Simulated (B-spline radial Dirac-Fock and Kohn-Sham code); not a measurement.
Method: a relativistic independent-particle model: LDA orbitals of the hole state, radiative multipoles to third order, Auger rates from the Coulomb interaction with a continuum orbital, Dirac-Fock energies. Computed with a radial B-spline solver. Free neutral atoms.

Question: Order these holes by natural width, smallest first.
A. Np L2 (2p1/2)
B. Ba M5 (3d5/2)
C. Cl L2 (2p1/2)
D. Sr L3 (2p3/2)
E. Si K (1s)

Answer: C (0.109 eV), E (0.445 eV), B (0.719 eV), D (1.36 eV), A (8.76 eV).

Question: Order these holes by fluorescence yield, smallest first.
A. Pa M5 (3d5/2)
B. Yb L3 (2p3/2)
C. Te K (1s)
D. Ts M5 (3d5/2)
E. Hs M5 (3d5/2)

Answer: A (0.0430), E (0.0821), D (0.106), B (0.221), C (0.876).
